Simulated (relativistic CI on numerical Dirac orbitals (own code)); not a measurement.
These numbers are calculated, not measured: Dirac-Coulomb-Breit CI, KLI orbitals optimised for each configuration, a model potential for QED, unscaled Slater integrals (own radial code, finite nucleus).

The strongest absorption lines from the ground level of an ion, among the configurations computed and to levels below about 15500 eV (vacuum wavelength in nm, gf): 0.08046 (0.017), 0.08217 (0.031), 0.09101 (0.031), 0.09494 (0.072), 0.12030 (0.065), 0.13514 (0.28), 0.40262 (1.1), 4.1408 (0.046).

(1) Which ion is it?
A. Ds¹⁰¹⁺
B. No⁹¹⁺
C. Ds⁹⁷⁺
D. Ds⁹⁹⁺

Answers

(1) D. Ds⁹⁹⁺ has 11 electrons and the ground level 3s 2S_1/2; the strongest line goes to 3p 2P°_3/2. The pattern of lines fixes the number of electrons, and along that sequence the line energies rise steadily with the charge (about as its square where n changes within one kind of shell, about linearly where n is kept but much faster in heavy ions where fine structure, which grows about as Z⁴, sets the gap, and irregularly where shells cross), which fixes Z. Configurations outside the model, such as inner-shell arrays, can give stronger lines. At this charge energies of transitions that change n are usually good to better than 1 %, and those within a shell (Δn = 0) to a few per cent.

Time and hardware: the calculation behind this took 1.2 s on one thread (processor not recorded).
